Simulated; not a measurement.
Reactions of `C[O][Hf]([Cl])([N](C)C)[N](C)C`.

Calculated with an electronic-structure code (gas phase, PBE0-D4/def2-TZVP geometries, no zero-point term in ΔE). CBS: MP2 limit from def2 TZ/QZ plus the TZ coupled-cluster correction, frozen cores. This one scheme is used for every species. Double bonds are as drawn, so ΔE can hold a change between cis and trans. Functionals use def2-TZVPP. Triplets are unrestricted, without spin–orbit coupling. def2 core potentials past Kr. For Ge, Hf outer-core shells are correlated without core-valence functions, which leaves a few kJ/mol of doubt a bond. Scalar relativity is left out up to krypton. Each species was taken in one conformer, which may not be the lowest.

```
                                                                                                           reaction  r2SCAN-D4 (kJ/mol)  HF/CBS(def2) (kJ/mol)
                     `C[O][Hf]([Cl])([N](C)C)[N](C)C` + `O/C=C\Cl` → `CO/C=C/Cl` + `C[N](C)[Hf]([OH])([Cl])[N](C)C`                  19                     14
               `C[O][Hf]([Cl])([N](C)C)[N](C)C` + `C=C(N)[SiH3]` → `C=C([SiH3])NC` + `C[NH][Hf]([Cl])([O]C)[N](C)C`                   9                      2
                              `C[O][Hf]([Cl])([N](C)C)[N](C)C` → `[CH2]` (triplet) + `C[NH][Hf]([Cl])([O]C)[N](C)C`                 392                    258
                               `C[O][Hf]([Cl])([N](C)C)[N](C)C` + `CCO` → `CC[O][Hf]([Cl])([N](C)C)[N](C)C` + CH₃OH                  -2                      2
                                  `C[O][Hf]([Cl])([N](C)C)[N](C)C` + H₂O → `C[N](C)[Hf]([OH])([Cl])[N](C)C` + CH₃OH                   9                      5
                            `C[O][Hf]([Cl])([N](C)C)[N](C)C` → `[CH2]` (triplet) + `C[N](C)[Hf]([OH])([Cl])[N](C)C`                 367                    251
`C[O][Hf]([Cl])([N](C)C)[N](C)C` + `C[O][GeH]([OH])[OH]` → `C[O][GeH]([OH])[O]C` + `C[N](C)[Hf]([OH])([Cl])[N](C)C`                   9                     11
                                 `C[O][Hf]([Cl])([N](C)C)[N](C)C` + CH₃NH₂ → `C[NH][Hf]([Cl])([O]C)[N](C)C` + `CNC`                   4                     -8
                   `C[O][Hf]([Cl])([N](C)C)[N](C)C` + `BN[SiH2]F` → `BN(C)[SiH2]F` + `C[NH][Hf]([Cl])([O]C)[N](C)C`                  14                      8
```

Give the CCSD(T)/CBS values in the same order. (An estimate is asked.)

Computed: 17, 10, 413, -5, 12, 387, 8, 5, 12 kJ/mol.

Largest T1 diagnostic: 0.014, for `C[NH][Hf]([Cl])([O]C)[N](C)C`.

Wall times of runs on species here (3 to 28 atoms): PBE0-D4/def2-TZVPP single point (18 runs), 0.2 to 18 s each on 2 to 11 threads, plus one NVIDIA H100 GPU for 5 of the runs; r2SCAN-D4/def2-TZVPP single point (18 runs), 0.45 to 27 s each on 2 to 11 threads, plus one NVIDIA H100 GPU for 5 of the runs; PBE0-D4/def2-TZVP relaxation (18 runs), 0.8 s to 5.1 min each on 2 to 11 threads, plus one NVIDIA H100 GPU for 5 of the runs; CCSD(T)/def2-TZVPP single point (18 runs), 0.3 s to 6.3 min each on 2 to 11 threads, plus one NVIDIA H100 GPU for 5 of the runs; PBE0-D4/def2-TZVP vibrational analysis (10 runs), 0.8 s to 3.4 min each on 2 to 4 threads. They ran on various AMD EPYC, Arm Neoverse and Intel Xeon processors (where recorded). Some hosts and some GPUs were shared, and the program was a development build.
